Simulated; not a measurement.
Values are calculated unless marked as measured or tabulated.
All-electron atom: Ds I in [Hg] 5f14 6p5 6d9 7s2 (a chosen configuration; the ground configuration is not known).

Code: a radial shooting solver on a logarithmic mesh with Libxc functionals. Model: Dirac Kohn-Sham, LDA (Slater exchange, Perdew-Wang correlation), spin-unpolarised, spherical densities, finite nucleus; open shells fill j = l - 1/2 first; Fermi nuclear charge, rms radius 6.05 fm (estimated from 0.836 A^(1/3) + 0.57 fm).

Energy parts (hartree):
part                        energy
total                  -45038.9194
kinetic                 62964.0144
electron-nucleus      -123522.7553
Hartree                 16175.4040
exchange-correlation     -655.5824

Orbitals (lengths in bohr, moments of r in powers of bohr; r(max) is where P^2 peaks; r(90%) holds 90 % of the orbital's charge):
orbital  occ.  eigenvalue (hartree)    r(max)      <r^2>  r(90%)       <r^4>  small-component weight
1s1/2       2             -6690.821  0.005550  0.0001505  0.0193   7.035e-08                1.96e-01
2s1/2       2             -1347.173   0.03591   0.002144  0.0674   8.544e-06                4.82e-02
2p1/2       2             -1312.370   0.02368   0.001389  0.0569   4.487e-06                4.89e-02
2p3/2       4             -953.1909   0.03534   0.002538  0.0743  0.00001274                3.74e-02
3s1/2       2             -358.8586    0.1031    0.01413   0.164   0.0003070                1.69e-02
3p1/2       2             -341.6995   0.09386    0.01235   0.156   0.0002481                1.70e-02
3p3/2       4             -255.2547    0.1165    0.01832   0.188   0.0005263                1.36e-02
3d3/2       4             -228.0255   0.08816    0.01343   0.167   0.0003177                1.35e-02
3d5/2       6             -212.8938   0.09375    0.01495   0.175   0.0003853                1.28e-02
4s1/2       2             -101.2047    0.2283    0.06364   0.340    0.005798                6.56e-03
4p1/2       2             -92.82837    0.2225    0.06179   0.338    0.005595                6.49e-03
4p3/2       4             -68.38512    0.2642    0.08611   0.397     0.01071                5.16e-03
4d3/2       4             -55.23326    0.2502    0.08199   0.394     0.01022                4.94e-03
4d5/2       6             -51.20582    0.2610    0.08897   0.410     0.01197                4.66e-03
4f5/2       6             -33.90833    0.2137    0.07674   0.393    0.009965                4.31e-03
4f7/2       8             -32.73250    0.2183    0.07982   0.400     0.01073                4.20e-03
5s1/2       2             -25.64839    0.4559     0.2478   0.663     0.08537                2.46e-03
5p1/2       2             -21.93597    0.4604     0.2578   0.679     0.09374                2.36e-03
5p3/2       4             -15.01698    0.5397     0.3572   0.799      0.1800                1.82e-03
5d3/2       4              -9.58592    0.5596     0.4075   0.865      0.2441                1.58e-03
5d5/2       6              -8.59625    0.5825     0.4438   0.903      0.2898                1.47e-03
5f5/2       6              -2.25986    0.6349     0.6452    1.13      0.7117                1.03e-03
5f7/2       8              -2.06177    0.6480     0.6781    1.16      0.7913                9.86e-04
6s1/2       2              -4.43362    0.9133      1.061    1.37       1.583                7.02e-04
6p1/2       2              -3.13581    0.9621      1.227    1.49       2.171                6.09e-04
6p3/2       3              -1.76695     1.160      1.860    1.84       5.103                4.08e-04
6d3/2       4              -0.33653     1.421      3.671    2.70       24.45                2.15e-04
6d5/2       5              -0.23883     1.514      4.434    3.00       37.39                1.81e-04
7s1/2       2              -0.32838     2.188      7.578    3.80       90.94                9.55e-05
7p1/2       0              -0.10419     2.695      13.70    5.25       337.7                5.08e-05
7p3/2       0              -0.02899     3.776      30.37    7.94        1890                2.15e-05

The highest occupied level is 6d5/2 at -6.499 eV. The density falls to 0.001 e/bohr^3 at r = 4.43 bohr. The electron density at the nucleus is 2.903e+07 e/bohr^3. Summed over all electrons, <r^2> = 81.03 bohr^2, which gives a Langevin (diamagnetic) susceptibility term of -64.2 x 10^-6 cm^3/mol.

Cost: the calculation behind this took 0.21 s of wall time on one thread (processor not recorded).
